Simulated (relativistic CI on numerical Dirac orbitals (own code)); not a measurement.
## Sensitivity of the levels of Ac³¹⁺ to α and to the nuclear radius

Computed by Dirac-Coulomb-Breit CI, KLI orbitals optimised for each configuration, derivatives by finite differences, unscaled Slater integrals, QED left out (own radial code, finite nucleus).

Configurations in the expansion (outside the closed core [Ar] 3d10 4s2): 4p⁶4d¹⁰4f¹², 4p⁶4d¹⁰4f¹¹5s, 4p⁶4d⁹4f¹³, 4p⁶4d¹⁰4f¹⁰5s², 4p⁶4d¹⁰4f¹¹5p, 4p⁶4d⁸4f¹⁴, 4p⁶4d¹⁰4f¹¹5d, 4p⁵4d¹⁰4f¹³. Levels of other configurations are missing.

With x = (α/α₀)² − 1 an excitation energy changes as ω = ω₀ + qx; K = 2q/ω₀ is the relative enhancement. Terms are leading LS components, so labels can repeat. The field-shift factor is F = δν/δ⟨r²⟩ for the transition from the lowest level.

Lowest level 4p⁶4d¹⁰4f¹² ³H6.

```tsv
Level	ω₀ (cm⁻¹)	q (cm⁻¹)	K	F (GHz/fm²)
4p⁶4d¹⁰4f¹² ³F4	11987	-1827	-0.305	0.0931
4p⁶4d¹⁰4f¹² ¹D2	52194	4116	0.158	1.36
4p⁶4d¹⁰4f¹² ³H5	70445	67760	1.92	6.62
4p⁶4d¹⁰4f¹² ³F4	83796	68710	1.64	6.96
4p⁶4d¹⁰4f¹² ³F3	87797	68540	1.56	7.02
4p⁶4d¹⁰4f¹² ³P0	117100	11390	0.195	3.37
4p⁶4d¹⁰4f¹² ³P2	125329	69810	1.11	7.89
4p⁶4d¹⁰4f¹² ¹I6	140074	63010	0.9	7.71
4p⁶4d¹⁰4f¹² ³H4	151851	136900	1.8	13.6
4p⁶4d¹⁰4f¹² ³P1	152061	69050	0.908	8.36
4p⁶4d¹⁰4f¹² ¹D2	192546	131000	1.36	13.9
4p⁶4d¹⁰4f¹² ¹S0	286490	125300	0.875	15.8
4p⁶4d¹⁰4f¹¹5s ⁵I°8	1183602	-1.128e+06	-1.91	2820
```

At this charge energies of transitions that change n are usually good to better than 1 %, and those within a shell (Δn = 0) to a few per cent. Terms inside the open d or f shell come out 10 to 20 % too wide with unscaled integrals.
